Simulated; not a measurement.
`B[CH2][Zn][GaH2]` + `CB(N)[TeH]` → `C[B]([GaH2])[TeH]` + `B[CH2][Zn][NH2]`  (redistribution)

Isolated molecules relaxed with PBE0-D4/def2-TZVP; ΔE leaves out vibrations. CCSD(T)/CBS adds triple-zeta CCSD(T) − MP2 to the extrapolated MP2 energy (def2 sets, frozen cores). Functionals use def2-TZVPP. def2 core potentials past Kr. For Ga, Te outer-core shells are correlated without core-valence functions, which leaves a few kJ/mol of doubt a bond. Scalar relativity is left out up to krypton. One conformer a species, not always the lowest.

```
            species  PBE0 energy (Eh)
 `B[CH2][Zn][GaH2]`       -3770.21599
       `CB(N)[TeH]`        -389.32127
`C[B]([GaH2])[TeH]`       -2259.12142
  `B[CH2][Zn][NH2]`       -1900.35639
```

**Question.** Work out ΔE.

**Answer.** ΔE = (-2259.12142) + (-1900.35639) − (-3770.21599) − (-389.32127) = 0.05945 Eh = +37.3 kcal/mol. CCSD(T)/CBS gives +34.4 kcal/mol.

Largest T1 diagnostic among the species: 0.014.

From PBE to PBE0 (25 % exact exchange), in def2-TZVPP and without D4, ΔE moves by +2.0 kcal/mol. In def2-TZVPP, CCSD(T) changes the Hartree–Fock value by −8.6 kcal/mol (the triples alone add −1.3 kcal/mol) and MP2 by −9.6 kcal/mol.

Wall times of runs on species here (10 atoms): PBE0-D4/def2-TZVPP single point (4 runs), 1.6 to 4.2 s each; CCSD(T)/def2-TZVPP single point (2 runs), 66 s to 4.9 min each. They ran on 4 threads of various Arm Neoverse and Intel Xeon processors. The hosts were shared, and the program was a development build.
